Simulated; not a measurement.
In(PH3)Me3 (C₃H₁₂InP), 17 atoms. Hardware: 4 threads of Arm Neoverse V1 on a shared host.

In the def2 sets In takes a core potential; there is no spin–orbit coupling. Correlated methods freeze 12 core orbitals; core or outer-core shells of In are correlated, in sets that lack core-valence functions.

Problem. How many basis functions does each of these runs have, and roughly what does it cost? PBE0-D4/def2-SVP, charge 0 singlet, energy, from earlier orbitals; PBE-D4/def2-TZVP, charge 0 singlet, energy and forces, from earlier orbitals; r2SCAN0-D4/def2-TZVP, charge 0 singlet, energy, from earlier orbitals; PBE-D4/def2-SVP, charge 0 singlet, relaxation, 11 steps; B97M-V/def2-TZVP, charge 0 singlet, energy, from earlier orbitals; LC-ωPBE/def2-TZVP, charge 0 singlet, energy, from earlier orbitals; r2SCAN-D4/def2-TZVP, charge 0 singlet, energy, from earlier orbitals; CCSD(T)/def2-SVP, charge 0 singlet, energy, from earlier orbitals; MP2/def2-TZVP, charge 0 singlet, energy, from earlier orbitals; HF/STO-3G, charge 0 singlet, energy; PBE0-D4/def2-TZVP, charge 0 singlet, energy, from earlier orbitals; PBE-D4/def2-SVP, charge 0 singlet, energy, from earlier orbitals.

Solution. Other jobs shared the machine, so times can vary by a factor of up to 3. A dash marks memory too small to be measured apart from the calling script's.

| run | functions | fitting or Cholesky vectors | wall time | peak host memory (GiB) |
| --- | --- | --- | --- | --- |
| HF/STO-3G, charge 0 singlet, energy | 63 | 830 | 0.51 s | – |
| PBE-D4/def2-SVP, charge 0 singlet, energy, from earlier orbitals | 146 | 1693 | 1.6 s | – |
| PBE0-D4/def2-SVP, charge 0 singlet, energy, from earlier orbitals | 146 | 1749 | 2.5 s | – |
| PBE-D4/def2-TZVP, charge 0 singlet, energy and forces, from earlier orbitals | 252 | 1726 | 4.1 s | – |
| LC-ωPBE/def2-TZVP, charge 0 singlet, energy, from earlier orbitals | 252 | 1726 | 4.3 s | 0.58 |
| MP2/def2-TZVP, charge 0 singlet, energy, from earlier orbitals | 252 | 1893 | 5.5 s | 0.71 |
| PBE0-D4/def2-TZVP, charge 0 singlet, energy, from earlier orbitals | 252 | 1831 | 7 s | 0.82 |
| r2SCAN-D4/def2-TZVP, charge 0 singlet, energy, from earlier orbitals | 252 | 1726 | 7.5 s | – |
| r2SCAN0-D4/def2-TZVP, charge 0 singlet, energy, from earlier orbitals | 252 | 1831 | 8.5 s | 0.86 |
| B97M-V/def2-TZVP, charge 0 singlet, energy, from earlier orbitals | 252 | 1726 | 17 s | – |
| PBE-D4/def2-SVP, charge 0 singlet, relaxation, 11 steps | 146 | 1693 | 20 s | – |
| CCSD(T)/def2-SVP, charge 0 singlet, energy, from earlier orbitals | 146 | 1568 | 38 s | 1.3 |
